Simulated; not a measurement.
The numbers below are computed, except where a source is named.
Species: Md2+. Configuration: [Rn] 5f11.75 7s1.25 (fractional occupations, a model configuration).

Code: a radial shooting solver on a logarithmic mesh with Libxc functionals. Model: scalar-relativistic Kohn-Sham, PBEsol, spin-unpolarised, spherical densities, finite nucleus; Fermi nuclear charge, rms radius 5.89 fm (estimated from 0.836 A^(1/3) + 0.57 fm).

Energy parts (eV):
| part | energy |
|---|---|
| total | -968702.83 |
| kinetic | 1190048.97 |
| electron-nucleus | -2497361.19 |
| Hartree | 353627.12 |
| exchange-correlation | -15017.73 |

Orbitals (lengths in bohr, moments of r in powers of bohr):
orbital   occ.  eigenvalue (eV)      <r^2>   <1/r>
1s           2        -146188.3  0.0001989   146.7
2s           2        -28385.38   0.002932   34.65
2p           6        -22718.42   0.002775   27.27
3s           2        -7390.446    0.01884   12.64
3p           6        -5850.011    0.02106   10.60
3d          10        -4700.709    0.01770   9.712
4s           2        -1996.571    0.08524   5.542
4p           6        -1495.340     0.1024   4.739
4d          10        -1057.490     0.1106   4.272
4f          14        -617.4298     0.1041   3.933
5s           2        -478.2362     0.3453   2.574
5p           6        -316.6371     0.4475   2.180
5d          10        -165.7270     0.6009   1.834
6s           2         -84.1526      1.643   1.097
6p           6         -46.2082      2.624  0.8463
5f       11.75         -28.4533      1.282   1.289
7s        1.25         -18.2451      10.16  0.4156

The highest occupied level is 7s at -18.245 eV. Summed over all electrons, <r^2> = 59.89 bohr^2, which gives a Langevin (diamagnetic) susceptibility term of -47.4 x 10^-6 cm^3/mol. The electron density at the nucleus is 1.494e+07 e/bohr^3 (large components only). The density falls to 0.001 e/bohr^3 at r = 4.17 bohr.

Run time: the calculation behind this took 0.25 s (wall time) on one thread (processor not recorded).
